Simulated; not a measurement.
Input (r2SCANh/def2-TZVPD):

Input:
```yaml
crystal:
  periodic: [false, false, false]
  atoms:
    - {symbol: C, position_ang: [-1.16288243, -0.16046339, -0.48978034]}
    - {symbol: C, position_ang: [0.27859612, -0.13997124, -0.19633889]}
    - {symbol: Cl, position_ang: [0.91530387, 1.56612668, -0.20792703]}
    - {symbol: Cl, position_ang: [1.11900840, -1.07001425, -1.47020717]}
    - {symbol: Cl, position_ang: [0.64798269, -0.85273675, 1.40864495]}
    - {symbol: Cl, position_ang: [-2.28122760, 0.48689446, 0.59856049]}
    - {symbol: H, position_ang: [-1.51242710, -0.41198434, -1.47749531]}
basis:
  gaussian:
    orbitals: def2-TZVPD
hamiltonian:
  xc: {name: r2SCANh}
magnetization: {spin_polarized: true, initial_magnetization: 1}
output: {forces: true}
```

End of the output:

```
integrals: 0.33 GiB planned
1519 factors; their error is unknown
mean field: 3.31 GiB planned
mean field evaluation 1: about -52172.7495 eV, gradient 2.8e1 eV
mean field evaluation 2: about -52165.2499 eV, gradient 4.7e1 eV
mean field evaluation 4: about -52176.6023 eV, gradient 4.2e0 eV
mean field evaluation 8: about -52176.6855 eV, gradient 2.3e-1 eV
mean field evaluation 16: about -52176.7115 eV, gradient 1.1e-3 eV
mean field -52176.71146602 eV, -1917.4587797311 hartree, gradient 8.4e-5 eV, S^2 0.758404; 0 other end points of the search recorded, 0 dependent functions left out
the calculation of the forces begins
reference -52176.71150261 eV, -1917.4587810755 hartree; 41, 40 occupied and 226, 227 virtual orbitals, 1519 factors
Total energy: -52176.71150261 eV, -1917.4587810755 hartree
Atom 0 at    -1.162882    -0.160463    -0.489780 Å, force    -0.053924     0.045356     0.113641 eV/Å
Atom 1 at     0.278596    -0.139971    -0.196339 Å, force     0.228286     0.032110     0.077880 eV/Å
Atom 2 at     0.915304     1.566127    -0.207927 Å, force    -0.118310    -0.287426     0.002939 eV/Å
Atom 3 at     1.119008    -1.070014    -1.470207 Å, force    -0.153480     0.156034     0.212026 eV/Å
Atom 4 at     0.647983    -0.852737     1.408645 Å, force    -0.078502     0.124858    -0.278225 eV/Å
Atom 5 at    -2.281228     0.486894     0.598560 Å, force     0.174605    -0.066515    -0.104857 eV/Å
Atom 6 at    -1.512427    -0.411984    -1.477495 Å, force     0.001324    -0.004417    -0.023404 eV/Å
Dipole moment:    -0.225959    -0.064908    -0.163237 e Å
```
